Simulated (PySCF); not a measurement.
Isomers of C7H12ClNO, one GFN2-xTB conformer each. Single-point energies are computed at PBE0/pcSseg-1 (PySCF, gas phase, no added dispersion term), electronic only.

```csv
SMILES,GFN2-xTB relative energy (kJ/mol)
C=CCN(C)C(=O)CCCl,57.5
O=C(CCCl)NC1CCC1,0.0
```

Conformers: `[CH2:1]=[CH:2][CH2:3][N:4]([CH3:5])[C:6](=[O:7])[CH2:8][CH2:9][Cl:10]` with C1–C2–C3–N4 128°, C2–C3–N4–C5 -66°, C3–N4–C6–O7 1°, N4–C6–C8–C9 179°, C6–C8–C9–Cl10 179°; `[O:1]=[C:2]([CH2:3][CH2:4][Cl:5])[NH:6][CH:7]1[CH2:8][CH2:9][CH2:10]1` with O1–C2–C3–C4 -98°, C2–C3–C4–Cl5 -71°, O1–C2–N6–C7 5°, C2–N6–C7–C8 -137°, N6–C7–C8–C9 -130°, C7–C8–C9–C10 11°, C8–C9–C10–C7 -11°, N6–C7–C10–C9 130°.

Problem. What does PBE0/pcSseg-1 give for the same structures?

Solution. 
| SMILES | PBE0/pcSseg-1 E (Eh) | PBE0/pcSseg-1 (kJ/mol) | GFN2-xTB (kJ/mol) | point group |
| --- | --- | --- | --- | --- |
| O=C(CCCl)NC1CCC1 | -863.45470 | 0.0 | 0.0 | C1 |
| C=CCN(C)C(=O)CCCl | -863.44461 | 26.5 | 57.5 | C1 |

Both levels put the same isomer lowest. As drawn, the lower has a four-membered ring and an N–H bond, which the higher lacks; the higher has a C=C bond outside aromatic rings, which the lower lacks.

Problem. Which frontier levels, dipoles and rotational constants go with these structures?

Solution. 
```tsv
SMILES	HOMO (eV, PBE0/pcSseg-1)	LUMO (eV)	dipole (D)	A, B, C (MHz)
O=C(CCCl)NC1CCC1	-7.15	0.45	2.21	1707, 674.8, 535.0
C=CCN(C)C(=O)CCCl	-7.22	-0.04	4.13	3360, 404.1, 378.6
```

Of two timed runs behind this (PBE0/pcSseg-1 NMR shielding; inputs of 22 atoms), the shorter needed 81 s of wall time and the longer 2 min, on one thread of Arm Neoverse N1 (where recorded). Some hosts were shared with other jobs, which can slow a run.
